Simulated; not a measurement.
Consider the ligand exchange at the Si–N bond: `C[SiH](N)O` + silanol → `C[SiH](O)O[SiH3]` + NH₃.

Calculated with an electronic-structure code (gas phase, PBE0-D4/def2-TZVP geometries, no zero-point term in ΔE). CCSD(T)/CBS adds triple-zeta CCSD(T) − MP2 to the extrapolated MP2 energy (def2 sets, frozen cores). This one scheme is used for every species. Each species was taken in one conformer, which may not be the lowest.

| species | CCSD(T)/CBS(def2) energy (Eh) |
| --- | --- |
| `C[SiH](N)O` | -461.32134 |
| `O[SiH3]` | -366.69042 |
| `C[SiH](O)O[SiH3]` | -771.52991 |
| NH₃ | -56.50880 |

(1) Work out ΔE.

Largest T1 diagnostic among the species: 0.011.

Results:

(1) ΔE = (-771.52991) + (-56.50880) − (-461.32134) − (-366.69042) = -0.02695 Eh = -0.73 eV.

The D4 term adds −0.05 eV with B3LYP and −0.03 eV with PBE0; it sums over pairs of atoms, weighted by their polarisabilities, and B3LYP, whose exchange is more repulsive, gets the larger term. From PBE to PBE0 (25 % exact exchange), in def2-TZVPP and without D4, ΔE moves by −0.03 eV.

B3LYP here is the variant with VWN-RPA as its local correlation; programs differ in this.

Wall-clock times of runs on species here: PBE0-D4/def2-TZVP vibrational analysis (3 runs), 7.5 s to 2.5 min each. They ran on 2 threads of AMD EPYC 7R13 (where recorded). Some shared hosts; development build.
